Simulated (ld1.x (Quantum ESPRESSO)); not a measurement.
## Configuration tests for Ce (Z = 58) (PAW)

- Element: cerium (Ce)
- Generator: ld1.x (Quantum ESPRESSO) 7.5
- Type: PAW
- Functional: PBE
- Relativity: scalar-relativistic
- Frozen core: [Kr] 4d10
- Valence charge: 12
- Reference configuration: 4f1 5s2 5p6 5d1 6s2 6p0
- Partial waves: 5s (bound): rcut 2.00, rcutus 2.20 bohr; 6s (bound): rcut 2.00, rcutus 2.20 bohr; 5p (bound): rcut 2.26, rcutus 2.40 bohr; 6p (bound, empty): rcut 2.26, rcutus 2.40 bohr; 5d (bound): rcut 1.90, rcutus 2.40 bohr; 5d channel at 3.65 Ry: rcut 1.90, rcutus 2.40 bohr; 4f (bound): rcut 0.95, rcutus 1.05 bohr; 4f channel at 0.1 Ry: rcut 0.95, rcutus 1.05 bohr
- Local potential: all-electron potential smoothed inside 0.85 bohr (lloc = -1)
- Core correction: Bessel-smoothed model core, default radius (core density twice the valence density)
- Augmentation charge: PSQ, inside the norm-conserving radii

Energies are relative to the spin-unpolarised reference configuration 4f1 5s2 5p6 5d1 6s2 6p0; without spin polarisation the order of configurations can differ from experiment.

Its overlap operator is not positive definite in a basis up to 400 Ry (lowest eigenvalue s -0.37, p -0.04, d -0.08), so the file is unfit for use: the generalised eigenproblem breaks down once the basis is large enough, and its test numbers describe a broken file.

```json
{"valence configuration": "4f1 5s2 5p6 5d1 6s1 6p0", "charge": "+1", "ΔE all-electron (eV)": "6.070", "error AE − PS (meV)": "-1.2"}
{"valence configuration": "4f1 5s2 5p6 5d1 6s0 6p0", "charge": "+2", "ΔE all-electron (eV)": "17.151", "error AE − PS (meV)": "-3.1"}
{"valence configuration": "4f1 5s2 5p6 5d0 6s0 6p0", "charge": "+3", "ΔE all-electron (eV)": "36.330", "error AE − PS (meV)": "-4.2"}
{"valence configuration": "4f2 5s2 5p6 5d1 6s0 6p0", "charge": "+1", "ΔE all-electron (eV)": "6.120", "error AE − PS (meV)": "-184"}
{"valence configuration": "4f2 5s2 5p6 5d0 6s2 6p0", "charge": "0", "ΔE all-electron (eV)": "-0.313", "error AE − PS (meV)": "-174"}
{"valence configuration": "4f1 5s2 5p6 5d1 6s1 6p1", "charge": "0", "ΔE all-electron (eV)": "2.450", "error AE − PS (meV)": "-0.2"}
{"valence configuration": "4f1 5s2 5p6 5d1 6s0 6p2", "charge": "0", "ΔE all-electron (eV)": "4.998", "error AE − PS (meV)": "-0.4"}
```

Levels in the configuration 4f1 5s2 5p6 5d0 6s0 6p0:

```
level  all-electron (eV)  pseudo (eV)
   4f            -28.645      -28.677
   5s            -63.668      -63.672
   5p            -45.922      -45.922
```

The ghost test of this file was not conclusive.

Cost: the calculation behind this took 4.5 s (wall time) on one thread (processor not recorded).
